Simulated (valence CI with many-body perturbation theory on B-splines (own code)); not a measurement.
# Level structure of Hs XXVIII

Calculated by relativistic CI+MBPT: three valence electrons over a frozen Dirac-Fock core [Xe] 4f14 5d10, radial functions for each j: 7 s, 7 p, 7 d, 7 f, 4 g, 2 h, with the one-electron correlation potential Σ1 (screened to all orders), the two-electron term Σ2, the three-electron term Σ3, Breit, model QED; selected single and double excitations, second order for the rest, scaled by the run's own slope (own B-spline code, finite nucleus).

The last digits are not significant, and no measured levels were compared; by estimate large intervals hold to a few tenths of a per cent, small ones and those within an open d or f shell to about a per cent. Excitations out of the core, of the other parity, are not computed and may begin above about 146 eV (a cautious bound); beyond it only levels of the ground parity were kept, without lifetimes. The start configuration was taken from a lighter ion of the sequence.

Levels 91 to 135 of 189, with energies above the lowest level, (5f5/2^3) J=9/2. "Leading %" is the weight of the configuration and term that name the level; weights of strongly mixed levels are sums over their largest components and can fall short. In the jj column 3d3/2^4 stands for four electrons in 3d with j = 3/2. Lifetimes count E1, E2, E3, M1 and M2 decay at the calculated energies, and are blank where another channel may lead or the interval is too uncertain; long ones can be off by a factor of two.

```csv
No.,Configuration,Term,J,E (eV),Leading %,Lifetime,g,Leading jj
91,5f6s6p,²D,5/2,59.69,41,140 ps,1.057,5f7/2 6s 6p1/2 (98 %)
92,5f6s6p,²G,7/2,59.85,46,127 ps,1.056,5f7/2 6s 6p1/2 (98 %)
93,5f²6p,⁴D°,3/2,60.30,39,62.9 ps,1.304,5f5/2 5f7/2 6p1/2 (98 %)
94,5f²6p,²F°,7/2,62.38,33,64.6 ps,1.191,5f7/2^2 6p1/2 (100 %)
95,5f²6p,²H°,11/2,62.43,39,64.8 ps,1.102,5f7/2^2 6p1/2 (82 %)
96,5f²6p,²G°,9/2,63.12,35,64.9 ps,1.083,5f7/2^2 6p1/2 (100 %)
97,5f²6p,²I°,13/2,63.26,36,64.7 ps,1.065,5f7/2^2 6p1/2 (90 %)
98,5f²6p,²P°,3/2,65.33,30,64.2 ps,1.344,5f7/2^2 6p1/2 (98 %)
99,5f²6p,²F°,5/2,65.72,38,64.8 ps,1.100,5f7/2^2 6p1/2 (98 %)
100,5f²6p,²P°,1/2,71.60,80,63.8 ps,0.662,5f7/2^2 6p1/2 (92 %)
101,5f6p²,²F°,5/2,99.42,40,26.9 ps,0.852,5f5/2 6p1/2^2 (99 %)
102,6s6p²,⁴P,1/2,101.99,51,76.8 ps,2.102,6s 6p1/2^2 (99 %)
103,5f6p²,²F°,7/2,106.83,36,26.4 ps,1.142,5f7/2 6p1/2^2 (99 %)
104,5f²6p,⁴H°,7/2,111.76,36,4.55 ps,0.868,5f5/2^2 6p3/2 (99 %)
105,5f²6p,²H°,9/2,112.06,32,4.65 ps,0.916,5f5/2^2 6p3/2 (97 %)
106,5f²6p,⁴G°,5/2,113.45,73,4.36 ps,0.671,5f5/2^2 6p3/2 (99 %)
107,5f²6p,²I°,11/2,113.49,36,4.80 ps,0.998,5f5/2^2 6p3/2 (96 %)
108,5f²6p,⁴D°,1/2,113.79,68,4.43 ps,0.246,5f5/2^2 6p3/2 (98 %)
109,5f²6p,⁴F°,3/2,113.86,31,4.53 ps,0.884,5f5/2^2 6p3/2 (96 %)
110,5f6s6p,⁴F,7/2,114.61,41,430 ps,1.133,5f5/2 6s 6p3/2 (99 %)
111,5f6s6p,⁴F,5/2,114.81,48,95.2 ps,1.039,5f5/2 6s 6p3/2 (100 %)
112,5f²6p,⁴G°,7/2,115.16,27,4.66 ps,1.003,5f5/2^2 6p3/2 (95 %)
113,5f²6p,⁴F°,5/2,115.44,36,4.55 ps,0.976,5f5/2^2 6p3/2 (90 %)
114,5f6s6p,⁴D,3/2,115.66,60,155 ps,0.907,5f5/2 6s 6p3/2 (100 %)
115,5f6s6p,⁴G,9/2,116.36,49,14.5 ns,1.170,5f5/2 6s 6p3/2 (94 %)
116,5f6s6p,⁴D,1/2,116.41,100,40.5 ns,-0.006,5f5/2 6s 6p3/2 (100 %)
117,5f²6p,⁴G°,9/2,118.18,41,4.61 ps,1.051,5f5/2 5f7/2 6p3/2 (99 %)
118,5f²6p,⁴H°,11/2,118.31,40,4.69 ps,1.077,5f5/2 5f7/2 6p3/2 (97 %)
119,5f²6p,⁴I°,13/2,119.09,68,4.75 ps,1.115,5f5/2 5f7/2 6p3/2 (97 %)
120,5f²6p,⁴D°,3/2,119.19,45,4.81 ps,1.237,5f5/2^2 6p3/2 (47 %)
121,5f6s6p,²F,5/2,119.45,64,3.35 ps,0.938,5f5/2 6s 6p3/2 (92 %)
122,5f²6p,⁴G°,7/2,119.54,38,4.52 ps,1.040,5f5/2 5f7/2 6p3/2 (99 %)
123,5f²6p,²F°,7/2,119.76,33,4.60 ps,1.088,5f5/2 5f7/2 6p3/2 (97 %)
124,5f²6p,⁴G°,11/2,119.77,39,4.73 ps,1.115,5f5/2 5f7/2 6p3/2 (94 %)
125,5f²6p,²D°,3/2,119.87,28,4.81 ps,1.204,5f5/2 5f7/2 6p3/2 (66 %)
126,5f²6p,²F°,5/2,120.03,36,4.50 ps,1.058,5f5/2 5f7/2 6p3/2 (99 %)
127,5f²6p,²G°,9/2,120.05,28,4.59 ps,1.141,5f5/2 5f7/2 6p3/2 (98 %)
128,5f²6p,²F°,5/2,120.47,36,4.64 ps,1.038,5f5/2 5f7/2 6p3/2 (95 %)
129,5f²6p,²G°,9/2,120.48,43,4.71 ps,1.103,5f5/2 5f7/2 6p3/2 (98 %)
130,5f6s6p,²G,7/2,120.84,69,3.19 ps,0.942,5f5/2 6s 6p3/2 (97 %)
131,5f²6p,²S°,1/2,121.28,39,4.59 ps,1.509,5f5/2 5f7/2 6p3/2 (98 %)
132,5f²6p,²G°,7/2,121.45,32,4.53 ps,1.043,5f5/2 5f7/2 6p3/2 (97 %)
133,5f6s6p,²D,3/2,121.45,67,3.21 ps,0.805,5f5/2 6s 6p3/2 (92 %)
134,5f²6p,²I°,13/2,121.73,64,4.70 ps,1.068,5f5/2 5f7/2 6p3/2 (96 %)
135,5f6s6p,⁴G,11/2,121.79,100,50.4 ns,1.271,5f7/2 6s 6p3/2 (100 %)
```

Where two levels of one J and parity lie close, their mixing, g and order are uncertain.

Run time: the run behind this took 3.3 min (wall time) on one thread of Arm Neoverse N1. The host was shared with other jobs, which can slow a run.
